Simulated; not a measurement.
The numbers below are computed, except where a source is named.
Valence configurations of Fl (all share [Rn]). Level of theory: non-relativistic Kohn-Sham, PBEsol, spin-polarised, spherical densities, point nucleus; open shells are filled with parallel spins first (spin-orbit coupling, left out, can overturn this in heavy ions); relativity is left out, which matters for an element this heavy (a radial shooting solver on a logarithmic mesh with Libxc functionals). Energies are relative to 5f14 6d10 7s2 7p2; eigenvalues in eV for spin up.

valence                E (eV)  moment (Bohr magnetons)    e(5f)    e(6d)   e(7p)    e(7s)
5f14 6d10 7s2 7p2       0.000                        2  -125.99  -22.848  -4.003   -8.954
5f14 6d10 7s1.5 7p2.5   1.837                        3  -126.43  -23.310  -4.361   -9.409
5f14 6d10 7s1 7p3       3.437                        4  -126.81  -23.727  -4.669   -9.816
5f14 6d10 7p4          10.265                        2  -128.15  -24.882  -4.921        -
5f14 6d9 7s2 7p3       19.864                        4  -131.13  -26.941  -5.074  -10.601
5f14 6d9 7s1 7p4       25.410                        4  -132.20  -27.980  -5.543  -11.255
5f14 6d8.5 7s2 7p3.5   31.502                        4  -133.80  -29.036  -5.480  -11.287
5f14 6d8 7s2 7p4       43.697                        4  -136.45  -31.086  -5.857  -11.935
5f14 6d8 7p6           56.600                        2  -138.39  -32.799  -6.242        -
5f13 6d10 7s2 7p3      127.63                        4  -139.37  -28.112  -5.094  -10.665

A standard periodic table (an extrapolation for this element) lists [Rn] 5f14 6d10 7s2 7p2 as the ground configuration; this level of theory agrees among the configurations tried. The energies are those of spherical high-spin densities, not of single terms. Relativity is left out, which favours d and f over s occupation in heavy atoms.

Timing: 10 timed runs behind this took 0.16 to 0.17 s of wall time each (median 0.16 s), on one thread (processor not recorded).
